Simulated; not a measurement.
Gas-phase electronic energies from the program, PBE0-D4/def2-TZVP geometries. CCSD(T)/CBS is the MP2 limit (def2-TZVPP, def2-QZVPP) plus CCSD(T) − MP2 in def2-TZVPP, frozen cores. This one scheme is used for every species. DFT in def2-TZVPP. For Br outer-core shells are correlated without core-valence functions, which leaves a few kJ/mol of doubt a bond. Scalar relativity is left out up to krypton. One conformer a species, not always the lowest. Close contacts that the SMILES don't draw, and that count in the energies: Cl···B 2.30 Å in `CBC(C)Cl`; Br···B 2.46 Å in `CBC(Cl)Br`.

Consider the substitution at a C–C bond: `CBC(C)Cl` + HBr → `CBC(Cl)Br` + CH₄.

`CBC(C)Cl`:

```xyz
13

C    -1.417   -0.877    0.548
B    -0.552   -0.621   -0.726
C     0.690    0.339   -0.744
C     1.381    0.811    0.502
Cl   -0.523    1.587   -1.349
H    -1.296   -0.147    1.350
H    -1.109   -1.854    0.949
H    -2.480   -0.975    0.317
H    -0.782   -1.212   -1.743
H     1.379    0.208   -1.576
H     2.057    0.019    0.841
H     1.977    1.708    0.325
H     0.673    1.015    1.306
```

HBr:

```xyz
2

Br    0.226   -0.216   -0.638
H    -0.226    0.216    0.638
```

`CBC(Cl)Br`:

Z-matrix (Å, degrees):
```
C
B 1 1.553
H 1 1.100 2 106.4
H 1 1.092 2 112.7 3 -115.7
H 1 1.091 2 114.5 3 118.0
C 2 1.564 1 122.9 3 -99.9
Br 2 2.463 1 113.4 3 -160.9
H 2 1.197 1 122.3 3 75.9
Cl 6 1.746 2 120.3 1 17.9
H 6 1.085 2 120.1 1 158.5
```

CH₄:

Cartesian coordinates in Å:
```
C 0.000 0.000 0.000
H 0.357 -0.992 0.275
H -0.581 -0.065 -0.919
H 0.851 0.662 -0.155
H -0.627 0.395 0.799
```

```
         level  ΔE (kJ/mol)
        PBE-D4          2.4
        B2PLYP          6.8
           PBE          3.0
MP2/def2-TZVPP          5.6
```

(1) What does CCSD(T)/CBS give? (An estimate is asked.)

Largest T1 diagnostic among the species: 0.010.

## Answers

(1) The program gave: +8.9 kJ/mol. The listed levels differ from it by -6.5, -2.1, -5.9, -3.3 kJ/mol.

From PBE to PBE0 (25 % exact exchange), in def2-TZVPP and without D4, ΔE moves by +6.7 kJ/mol. In def2-TZVPP, CCSD(T) changes the Hartree–Fock value by −9.1 kJ/mol (the triples alone add −2.9 kJ/mol) and MP2 changes it by −14.1 kJ/mol.

CCSD(T)/CBS has its own doubt, a few kJ/mol and more with outer-core shells, so smaller differences from it don't rank the levels.

Wall times of runs on species here (2 to 13 atoms): PBE-D4/def2-TZVPP single point (4 runs), 0.3 to 4.8 s each on 2 to 4 threads; PBE0-D4/def2-TZVPP single point (4 runs), 0.25 to 5.5 s each on 2 to 4 threads; PBE0-D4/def2-TZVP vibrational analysis (2 runs), 1.7 to 3.5 s each on 2 threads; PBE0-D4/def2-TZVP relaxation (4 runs), 0.85 to 50 s each on 2 to 4 threads; MP2/def2-QZVPP single point (2 runs), 30 to 48 s each on 4 threads; CCSD(T)/def2-TZVPP single point (4 runs), 0.55 s to 5.8 min each on 2 to 4 threads. They ran on various AMD EPYC and Arm Neoverse processors (where recorded). Some hosts were shared, so the times are rough. The program was a development build.
